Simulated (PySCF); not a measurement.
This PySCF input asks for the NMR shieldings of SMILES [CH3][GeH2][Si@H](F)CF, C$_{2}$H$_{8}$F$_{2}$GeSi; the geometry comes from GFN2-xTB.

```python
import basis_set_exchange as bse
import numpy as np
from pyscf import gto, dft
from pyscf.prop import nmr

atoms = """
C    -1.958469   -0.289261    0.870391
Ge   -0.937328    0.994940   -0.219974
Si    0.936218    0.057680   -1.247621
F     0.554072   -1.299906   -2.042564
C     2.021392   -0.533316    0.221330
F     1.387763   -0.124074    1.389075
H    -1.360144   -0.627074    1.712017
H    -2.233957   -1.156991    0.275181
H    -2.868983    0.161275    1.257525
H    -0.541418    2.167078    0.633477
H    -1.876382    1.598995   -1.237870
H     1.749538    0.773561   -2.221437
H     3.023096   -0.102992    0.249669
H     2.103922   -1.620389    0.278897
"""
names = dict.fromkeys(["C", "Ge", "Si", "F", "H"], "pcSseg-1")
basis = {el: gto.basis.parse(bse.get_basis(n, elements=[el], fmt="nwchem")) for el, n in names.items()}
mol = gto.M(atom=atoms, basis=basis, charge=0, verbose=0)
mf = dft.RKS(mol, xc="PBE0")
mf.grids.level = 2
mf.grids.alignment = dft.numint.BLKSIZE   # the property module wants whole blocks of grid points
mf.conv_tol = 1e-9
mf.kernel()

calc = nmr.RKS(mf)   # GIAO
C = mf.mo_coeff
Co = C[:, mf.mo_occ > 0]
resp = mf.gen_response(singlet=True, hermi=2)
def vind(x):   # induced exchange potential for any number of trial vectors
    d = np.einsum("pi,xij,qj->xpq", C, 2 * x.reshape(-1, C.shape[1], Co.shape[1]), Co, optimize=True)
    return np.einsum("xpq,pi,qj->xij", resp(d - d.transpose(0, 2, 1)), C, Co, optimize=True).ravel()
mo1, _ = nmr.rhf.solve_mo1(calc, with_cphf=vind)
sigma = calc.kernel(mo1)
for i, s in enumerate(sigma):   # ppm
    w = np.linalg.eigvalsh((s + s.T) / 2)
    print("%2d %-2s iso %8.1f  s11 %8.1f  s22 %8.1f  s33 %8.1f" % (i, mol.atom_pure_symbol(i), w.mean(), *w))
```

Question: What are the results?

Answer: 
```
 0 C  iso    195.0  s11    189.8  s22    196.0  s33    199.0
 1 Ge iso   1606.7  s11   1545.7  s22   1553.9  s33   1720.4
 2 Si iso    304.5  s11    228.4  s22    318.0  s33    367.2
 3 F  iso    397.6  s11    356.1  s22    381.3  s33    455.4
 4 C  iso    103.1  s11     60.6  s22     82.6  s33    166.1
 5 F  iso    464.7  s11    407.9  s22    476.3  s33    509.9
 6 H  iso     31.1  s11     24.9  s22     29.5  s33     39.1
 7 H  iso     31.2  s11     25.7  s22     28.6  s33     39.2
 8 H  iso     31.2  s11     25.5  s22     27.8  s33     40.3
 9 H  iso     28.2  s11     22.1  s22     22.7  s33     39.9
10 H  iso     28.2  s11     21.4  s22     22.8  s33     40.3
11 H  iso     25.9  s11     22.3  s22     24.3  s33     31.0
12 H  iso     26.6  s11     22.2  s22     25.7  s33     32.0
13 H  iso     26.6  s11     22.6  s22     25.7  s33     31.4
```

These numbers come from an equivalent density-fitted implementation of the same equations, which agrees with the script to about 0.01 ppm for H and up to a few tenths of a ppm for heavy atoms, so last digits may differ.

Relativistic effects, spin–orbit coupling among them, are left out; they matter for Ge and for the light atoms bonded to it.

Size and cost of the density-fitted run: 173 basis functions, 46 s wall time on 1 thread of an Arm Neoverse N1, shared host; peak memory 0.85 GiB.
